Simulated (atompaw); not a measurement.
# Scattering properties, PAW (atompaw) potential for americium (Am)

atompaw 4.2.0.5 input, output lines left out:

```
Am 95
GGA-PBESOL scalarrelativistic loggrid 2001 logderivrange -6 5 276
7 7 6 5 0 0
7 0 1
7 1 0
6 2 0
5 3 7
0 0 0
c
c
c
c
c
v
v
c
c
c
c
v
v
c
c
c
v
c
v
3
3.00 2.65 2.85 2.70
n
n
y
0.45
n
y
2.4
n
custom polynom2 7 10 vanderbiltortho gaussian
4 0.5 troulliermartins
2.25
2.30
2.65
3.00
3.00
3.00
3.00
1.65
```

The phase is arctan(r·u′/u) with u = r·R(r), unwrapped; energies in Ry, scanned from -6 to 5 Ry. A pole is an energy at which the radial function vanishes at the test radius. The pseudo phase is shifted by a multiple of π to meet the all-electron one at the reference energy, and phase errors are pseudo minus all-electron; the curves can meet again beyond the range given. Levels narrower than the energy grid can be missing from the lists of poles.

For each channel, where are the poles, and over which energies does the pseudopotential scatter like the atom?

| channel | radius (bohr) | reference energy (Ry) | poles, all-electron | poles, pseudo | unbroken range about the reference energy with phases within 0.05 rad | phase error 1 Ry above the reference energy (rad) |
| --- | --- | --- | --- | --- | --- | --- |
| s | 3.01 | -0.66 | -4.17, 1.84 | -4.17, 1.80 | below 3.4 | -0.001 |
| p | 3.01 | -0.37 | -1.95, 3.67 | -1.95, 2.21 | below 0.4 | -0.175 |
| d | 3.01 | -0.50 | 0.47 | 0.47 | below 2.6 | +0.000 |
| f | 3.01 | -0.65 | -0.56, 3.48 | -0.56, 3.68 | -0.7 to 0.0 | +0.071 |

Phases in the s channel:

| E (Ry) | all-electron | pseudo |
| --- | --- | --- |
| -6.00 | 1.413 | 1.413 |
| -5.52 | 1.401 | 1.401 |
| -5.04 | 1.385 | 1.385 |
| -4.56 | 1.347 | 1.347 |
| -4.08 | -1.677 | -1.677 |
| -3.60 | -1.760 | -1.760 |
| -3.12 | -1.792 | -1.792 |
| -2.64 | -1.829 | -1.829 |
| -2.16 | -1.880 | -1.880 |
| -1.68 | -1.965 | -1.965 |
| -1.20 | -2.140 | -2.140 |
| -0.72 | -2.651 | -2.651 |
| -0.24 | -3.820 | -3.820 |
| 0.24 | -4.362 | -4.363 |
| 0.72 | -4.547 | -4.548 |
| 1.20 | -4.639 | -4.641 |
| 1.68 | -4.697 | -4.700 |
| 2.16 | -4.741 | -4.747 |
| 2.64 | -4.780 | -4.792 |
| 3.12 | -4.821 | -4.847 |
| 3.60 | -4.869 | -4.938 |
| 4.08 | -4.939 | -5.233 |
| 4.56 | -5.064 | -7.222 |

The atompaw run behind this needed 17 s of wall time on one thread (processor not recorded).
